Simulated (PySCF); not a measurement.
C₅H₇PSe.
Geometry (PBE0-D3(BJ)/def2-SVP, Å), atoms numbered from 1 in this order:
```xyz
14
C5H7PSe angstrom
C      2.0513    0.4711   -0.2706
C      1.6515   -0.4293    0.6266
C      0.3012   -0.5229    1.2738
P     -0.9925    0.5795    0.5864
Se    -0.8983    2.5922    1.1245
C     -2.4479   -0.3484    0.1604
C     -1.6850   -0.1024   -0.8992
H      3.0670    0.4451   -0.6725
H      1.3998    1.2815   -0.6138
H      2.3608   -1.1976    0.9588
H      0.3726   -0.2770    2.3481
H     -0.0880   -1.5523    1.2043
H     -3.4233   -0.7578    0.4324
H     -1.6756   -0.1950   -1.9872
```

Computed with PySCF at PBE0/pcSseg-1 and CAM-B3LYP/def2-SVPD, non-relativistic, on one gas-phase PBE0-D3(BJ)/def2-SVP geometry that isn't relaxed in the solvent. The solvent is an IEF-PCM continuum (van der Waals radii × 1.2). The model holds no explicit solvent molecules, cavitation or dispersion. Spin–orbit coupling is left out although an atom past zinc is present.

Gas phase at PBE0/pcSseg-1: HOMO -6.09 eV, LUMO -1.06 eV, dipole 4.52 D.

Problem. What does the continuum do to the energy, the frontier levels and the dipole at PBE0/pcSseg-1 in methanol and dimethylsulfoxide?

Solution. 
| solvent | ε | E(solvent) − E(gas) (kcal/mol) | polarisation term (kcal/mol) | distortion of the solute (kcal/mol) | HOMO (eV) | LUMO (eV) | dipole (D) |
| --- | --- | --- | --- | --- | --- | --- | --- |
| methanol | 32.61 | -8.37 | -10.84 | 2.47 | -6.43 | -0.86 | 6.71 |
| dimethylsulfoxide | 46.83 | -8.51 | -11.08 | 2.57 | -6.44 | -0.85 | 6.75 |

Polarisation term: ½ Σ q·V over the induced surface charges. Distortion: the rise of the solute's own energy as its density leaves the gas-phase optimum. From methanol to dimethylsulfoxide the lowering changes by a factor 1.02, Onsager's factor (ε − 1)/(2ε + 1) by 1.01 and ε itself by 1.4.

Problem. Which radius a makes the point-dipole formula ΔE = −[(ε − 1)/(2ε + 1)]·μ²/a³ give the value in dimethylsulfoxide, with the gas-phase dipole?

Solution. μ = 1.777 au and |ΔE| = 0.01356 Eh give a = 2.56 Å; the farthest nucleus lies 3.51 Å from the centroid of the nuclei, so such a sphere wouldn't even hold the nuclei. The formula assumes a rigid point dipole at the centre of a sphere.

Problem. Give the dipole vector in the frame of the coordinates (D, pointing from negative to positive charge), gas and dimethylsulfoxide.

Solution. Gas (-0.22, -4.36, -1.16), solvent (-0.58, -6.53, -1.61). Its length changes by +49 % and its direction by 2°.

Problem. Which Hirshfeld charges (PBE0/pcSseg-1) respond most in dimethylsulfoxide (means over atoms taken as equivalent)?

Solution. 
```csv
atoms,environment,gas (e),solvent (e),change
Se5,selenium bonded to P,-0.298,-0.395,-0.097
H13/H14,vinylic hydrogen,+0.080,+0.097,+0.017
C6/C7,alkene CH carbon,-0.066,-0.051,+0.015
C1,terminal =CH2 carbon,-0.102,-0.115,-0.013
H11/H12,methylene hydrogen,+0.052,+0.064,+0.012
H10,vinylic hydrogen,+0.049,+0.058,+0.009
```

Problem. Which Mayer bond orders change most in dimethylsulfoxide?

Solution. 
```csv
bond,length (Å),gas,solvent,change
P4–Se5,2.085,1.562,1.429,-0.133
P4–C6,1.778,0.929,0.970,+0.041
C7–P4,1.775,0.911,0.951,+0.040
C6–C7,1.329,1.591,1.569,-0.022
C1–C2,1.333,2.002,1.991,-0.011
C3–H12,1.103,0.918,0.909,-0.009
C3–P4,1.833,0.904,0.912,+0.008
C3–H11,1.104,0.910,0.904,-0.006
```

Gas phase at CAM-B3LYP/def2-SVPD: HOMO -7.27 eV, LUMO 0.01 eV, dipole 4.82 D.

Problem. What does the continuum do to the energy, the frontier levels and the dipole at CAM-B3LYP/def2-SVPD in dimethylsulfoxide?

Solution. 
```csv
solvent,ε,E(solvent) − E(gas) (kcal/mol),polarisation term (kcal/mol),distortion of the solute (kcal/mol),HOMO (eV),LUMO (eV),dipole (D)
dimethylsulfoxide,46.83,-8.93,-11.79,2.86,-7.63,0.27,7.27
```

Problem. How does the static polarisability (CAM-B3LYP/def2-SVPD, frozen core, with the continuum's full static response) change?

Solution. 
```tsv
medium	isotropic (au)	principal values (au)	⟨r²⟩ of the electrons (bohr²)
gas	109.9	96.4, 109.9, 123.3	1361.9
dimethylsulfoxide	160.6	147.0, 151.5, 183.3	1360.4
```

The isotropic value in dimethylsulfoxide is 1.46 times the gas-phase one; no cavity-field correction is applied. ⟨r²⟩ is taken about the centre of nuclear charge.

On Arm Neoverse V2, one thread, shared host with 96 logical CPUs at a one-minute load of 54, this took 28 s of wall time and 0.96 GiB of memory at its peak. This is the whole shielding run at PBE0/pcSseg-1 in dimethylsulfoxide, SCF included.
